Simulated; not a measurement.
Lv, configuration [Rn] 5f14 6d10 7s2 7p4 (a chosen configuration; the ground configuration is not known).

All-electron calculation, non-relativistic Kohn-Sham, PBE, spin-polarised, spherical densities, point nucleus; open shells are filled with parallel spins first (spin-orbit coupling, left out, can overturn this in heavy ions); relativity is left out, which matters for an element this heavy. Program: a radial shooting solver on a logarithmic mesh with Libxc functionals.

Energy parts (hartree):
part                        energy
total                  -44492.4820
kinetic                 44485.5244
electron-nucleus      -105329.3326
Hartree                 16985.6037
exchange-correlation     -634.2775

Orbitals (lengths in bohr, moments of r in powers of bohr):
| orbital | occ. | eigenvalue (hartree) | <1/r> |
|---|---|---|---|
| 1s up | 1 | -5974.180 | 115.4 |
| 1s down | 1 | -5974.180 | 115.4 |
| 2s up | 1 | -1086.820 | 27.64 |
| 2s down | 1 | -1086.819 | 27.64 |
| 2p up | 3 | -1059.363 | 27.70 |
| 2p down | 3 | -1059.363 | 27.70 |
| 3s up | 1 | -296.8970 | 11.11 |
| 3s down | 1 | -296.8967 | 11.11 |
| 3p up | 3 | -282.7700 | 11.08 |
| 3p down | 3 | -282.7696 | 11.08 |
| 3d up | 5 | -256.3487 | 11.06 |
| 3d down | 5 | -256.3483 | 11.06 |
| 4s up | 1 | -85.97037 | 5.262 |
| 4s down | 1 | -85.96987 | 5.262 |
| 4p up | 3 | -78.93131 | 5.199 |
| 4p down | 3 | -78.93077 | 5.199 |
| 4d up | 5 | -65.67897 | 5.081 |
| 4d down | 5 | -65.67844 | 5.081 |
| 4f up | 7 | -46.96602 | 4.913 |
| 4f down | 7 | -46.96554 | 4.913 |
| 5s up | 1 | -22.22664 | 2.630 |
| 5s down | 1 | -22.22570 | 2.630 |
| 5p up | 3 | -19.07681 | 2.551 |
| 5p down | 3 | -19.07582 | 2.552 |
| 5d up | 5 | -13.31420 | 2.387 |
| 5d down | 5 | -13.31308 | 2.387 |
| 5f up | 7 | -5.81084 | 2.086 |
| 5f down | 7 | -5.80939 | 2.087 |
| 6s up | 1 | -4.18945 | 1.236 |
| 6s down | 1 | -4.18672 | 1.236 |
| 6p up | 3 | -3.07147 | 1.149 |
| 6p down | 3 | -3.06859 | 1.150 |
| 6d up | 5 | -1.24192 | 0.9454 |
| 6d down | 5 | -1.23608 | 0.9484 |
| 7s up | 1 | -0.44727 | 0.4823 |
| 7s down | 1 | -0.41047 | 0.4862 |
| 7p up | 3 | -0.21686 | 0.3976 |
| 7p down | 1 | -0.17860 | 0.3942 |

The highest occupied level is 7p down at -4.860 eV. Spin moment in Bohr magnetons: 2. The electron density at the nucleus is 1.135e+06 e/bohr^3.

Run time: the calculation behind this needed 0.3 s of wall time on one thread (processor not recorded).
